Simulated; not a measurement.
C9H7NO2Ru⁻, that is Ru(C5H4Me)(CO)2(CN) with one electron more. The state is a doublet with charge -1. Geometry r2SCAN-D4/def2-SVP, that of the neutral singlet; atoms count from 1.

```xyz
20

Ru    0.6254   -0.6652    0.4152
C    -0.8685    0.7428   -0.5517
C    -1.0380    0.9478   -2.0224
C    -1.5792   -0.1858    0.2887
C    -1.1669   -0.0048    1.6423
C    -0.1956    1.0583    1.6575
C    -0.0204    1.5114    0.3228
H    -0.0836    1.2342   -2.4877
H    -1.7706    1.7488   -2.2193
H    -1.3986    0.0325   -2.5128
H    -2.3121   -0.9145   -0.0610
H    -1.5403   -0.5486    2.5093
H     0.3175    1.4464    2.5373
H     0.6783    2.2826   -0.0022
C     0.5167   -2.2786   -0.5054
O     0.4018   -3.2680   -1.0841
C     1.7695   -1.4098    1.6917
O     2.4524   -1.8465    2.5093
C     2.1798   -0.1434   -0.7168
N     3.0324    0.2603   -1.4107
```

In the def2 sets Ru takes a core potential; there is no spin–orbit coupling. The highest occupied level of the charge -1 doublet lies above zero (up to 1.51 eV). Energy differences put its binding near zero (-0.02 eV; vertical, to the charge 0 singlet, at PBE0-D4/def2-TZVP), which leaves it undecided.

(1) Estimate the Mulliken populations from the PBE0/def2-TZVP orbitals of the program.

(2) Where does the spin sit?

(3) And the Mayer bond orders between bonded heavy atoms (over 0.3)?

Answers

(1) 
```json
{"atom": "Ru1", "charge (e)": "0.32", "spin (α − β)": "0.56", "d electrons": "6.54"}
{"atom": "C2", "charge (e)": "0.15", "spin (α − β)": "0.01", "d electrons": "–"}
{"atom": "C3", "charge (e)": "-0.46", "spin (α − β)": "-0.02", "d electrons": "–"}
{"atom": "C4", "charge (e)": "-0.22", "spin (α − β)": "0.09", "d electrons": "–"}
{"atom": "C5", "charge (e)": "-0.19", "spin (α − β)": "-0.02", "d electrons": "–"}
{"atom": "C6", "charge (e)": "-0.17", "spin (α − β)": "0.08", "d electrons": "–"}
{"atom": "C7", "charge (e)": "-0.17", "spin (α − β)": "-0.03", "d electrons": "–"}
{"atom": "H8", "charge (e)": "0.15", "spin (α − β)": "0.00", "d electrons": "–"}
{"atom": "H9", "charge (e)": "0.10", "spin (α − β)": "0.00", "d electrons": "–"}
{"atom": "H10", "charge (e)": "0.12", "spin (α − β)": "0.01", "d electrons": "–"}
{"atom": "H11", "charge (e)": "0.10", "spin (α − β)": "0.00", "d electrons": "–"}
{"atom": "H12", "charge (e)": "0.10", "spin (α − β)": "0.00", "d electrons": "–"}
{"atom": "H13", "charge (e)": "0.11", "spin (α − β)": "0.00", "d electrons": "–"}
{"atom": "H14", "charge (e)": "0.13", "spin (α − β)": "0.00", "d electrons": "–"}
{"atom": "C15", "charge (e)": "-0.07", "spin (α − β)": "0.13", "d electrons": "–"}
{"atom": "O16", "charge (e)": "-0.19", "spin (α − β)": "0.02", "d electrons": "–"}
{"atom": "C17", "charge (e)": "-0.08", "spin (α − β)": "0.15", "d electrons": "–"}
{"atom": "O18", "charge (e)": "-0.19", "spin (α − β)": "0.03", "d electrons": "–"}
{"atom": "C19", "charge (e)": "-0.32", "spin (α − β)": "-0.03", "d electrons": "–"}
{"atom": "N20", "charge (e)": "-0.21", "spin (α − β)": "0.01", "d electrons": "–"}
```
Mulliken values and Mayer orders depend strongly on the basis.

(2) Summed by element: Ru 0.56, C 0.36, H 0.01, O 0.05, N 0.01, of 1 unpaired in all. Largest on single atoms: Ru1 0.56, C17 0.15, C15 0.13.

(3) Ru1–C5 0.36 (2.27 Å); Ru1–C7 0.34 (2.27 Å); Ru1–C15 1.32 (1.86 Å); Ru1–C17 1.30 (1.87 Å); Ru1–C19 0.89 (1.99 Å); C2–C3 0.90 (1.49 Å); C2–C4 1.31 (1.44 Å); C2–C7 1.20 (1.44 Å); C4–C5 1.25 (1.43 Å); C5–C6 1.27 (1.44 Å); C6–C7 1.39 (1.42 Å); C15–O16 2.11 (1.15 Å); C17–O18 2.11 (1.15 Å); C19–N20 2.98 (1.17 Å).
